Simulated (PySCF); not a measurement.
Species: C₇H₁₀O (charge +1 and doublet state).
Z-matrix (Å and degrees, GFN2-xTB geometry), rows numbered from 1:
```
C 
C   1  1.4795
C   2  1.3445  1  127.06
C   3  1.4796  2  125.31  1   166.92
C   4  1.5288  3  110.44  2    20.21
C   5  1.5146  4  111.08  3   -45.80
C   2  1.4986  1  112.75  3   179.83
O   7  1.1847  2  124.66  1    28.81
H   1  1.0929  2  109.15  3   134.04
H   1  1.0933  2  111.48  3  -109.21
H   1  1.0880  2  110.88  3    10.28
H   3  1.0844  2  118.58  1   -14.54
H   4  1.0971  3  107.75  2   -99.98
H   4  1.0917  3  110.30  2   144.17
H   5  1.0922  4  110.09  3    76.40
H   5  1.0939  4  109.07  3  -165.27
H   6  1.0931  5  111.28  4   -54.98
H   6  1.0924  5  112.52  4  -178.07
```

The hyperfine couplings belong to this conformer and change with its torsions.

Identity: `C[C+]1[CH]CCCC1=O` [radical] (charge +1).

Computed with UKS B3LYP, pcH-1 on C H O, non-relativistic, mean-field spin-orbit, GIAO in PySCF. Isolated species at its GFN2-xTB geometry (one conformer only). A GFN2-xTB geometry isn't a minimum of the functional, and hyperfine couplings can be far from their values at a DFT geometry, by a factor of two or more for some ions and for spin on atoms past the first row. No stability test was run, so a lower SCF solution isn't excluded.

Task: Break the g tensor into its mass correction, gauge correction and orbital-Zeeman/spin–orbit terms.

Result: 
```
                    Δg (ppm)     1     2     3
relativistic mass correction  -221  -221  -221
            gauge correction     5    25    16
   orbital Zeeman/spin–orbit   126   980  3991
                       total   -90   784  3786
```

So g = 2.00223, 2.00310, 2.00611 and g_iso = 2.00381; the tensor is rhombic: the two nearest values differ by 23 % of g3 − g1. Axes: g2 points within 13° of the C7–O8 bond.

Task: What are the electron Larmor frequencies g μB B/h along the three axes at 340 mT?

Result: 9.5281, 9.5322, 9.5465 GHz for g1, g2 and g3, a range of 18.4 MHz.

Task: How much does each term add to the isotropic shift?

Result: The orbital-Zeeman/spin–orbit term 1699, the mass correction -221 and the gauge correction 15 ppm, for a total of 1494 ppm. The orbital-Zeeman/spin–orbit term is the largest in size. The mass correction is the same along every axis, so the anisotropy comes from the other two: their spans along these axes are 20 (gauge) and 3865 ppm (orbital Zeeman/spin–orbit).

Task: In a frozen sample, at which fields do the three g values resonate at 9.5, 34, 94 and 263 GHz (hyperfine left aside), and which band first spreads them over more than twice a line width of 0.5 mT?

Result: 
| band | GHz | B(g3) mT | B(g2) mT | B(g1) mT | spread mT |
| --- | --- | --- | --- | --- | --- |
| X | 9.5 | 338.34 | 338.85 | 339.00 | 0.66 |
| Q | 34.0 | 1210.91 | 1212.73 | 1213.26 | 2.34 |
| W | 94.0 | 3347.82 | 3352.84 | 3354.30 | 6.48 |
| J | 263.0 | 9366.78 | 9380.82 | 9384.92 | 18.13 |

The spread grows in proportion to the frequency. Q band is the first where it exceeds 1.0 mT.

The largest Mulliken spin populations are on O8 (+0.36), C2 (+0.25), C3 (+0.15) and C6 (+0.12).

The HOMO–LUMO gaps are 5.51 eV among the α and 1.96 eV among the β orbitals.

The SMILES draws the unpaired electron on C3; the largest computed Mulliken spin population is on O8 (0.36 against 0.15).

Run time: the PySCF run behind this (18 atoms in its input) took 2.4 min of wall time on one thread of Arm Neoverse N1, with a peak memory of 1.1 GiB. The host was shared with other jobs.
